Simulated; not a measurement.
Calculated with an electronic-structure code (gas phase, PBE0-D4/def2-TZVP geometries, no zero-point term in ΔE). CCSD(T)/CBS adds triple-zeta CCSD(T) − MP2 to the extrapolated MP2 energy (def2 sets, frozen cores). Functionals use def2-TZVPP. Each species was taken in one conformer, which may not be the lowest.

Consider the redistribution: `FCO[SiH2]BCl` + `CC1=C[SiH2]1` → `C[SiH2]BCl` + `FCOC1=C[SiH2]1`.

(1) Is it downhill or uphill in electronic energy at CCSD(T)/CBS, and by how much? (Best estimate.)

(2) What do these levels give: PBE0-D4, B2PLYP, PBE, HF/def2-TZVPP, MP2/def2-TZVPP, MP2/def2-QZVPP? (Best estimate.)

Largest T1 diagnostic among the species: 0.013.

Answers

(1) The calculation gave: Uphill: ΔE = +26.5 kcal/mol.

(2) Computed: PBE0-D4 23.3, B2PLYP 26.1, PBE 21.7, HF/def2-TZVPP 29.6, MP2/def2-TZVPP 26.8, MP2/def2-QZVPP 27.3 kcal/mol.

From PBE to PBE0 (25 % exact exchange), in def2-TZVPP and without D4, ΔE moves by +1.7 kcal/mol. In def2-TZVPP, CCSD(T) changes the Hartree–Fock value by −3.9 kcal/mol (the triples alone add −0.9 kcal/mol) and MP2 changes it by −2.8 kcal/mol.

Wall-clock times of runs on species here (10 to 11 atoms): PBE0-D4/def2-TZVPP single point (4 runs), 2.4 to 3.8 s each; CCSD(T)/def2-TZVPP single point (4 runs), 48 s to 3.3 min each. They ran on 2 to 4 threads of various Arm Neoverse and Intel Xeon processors. The hosts were shared with other jobs. The program was a development build.
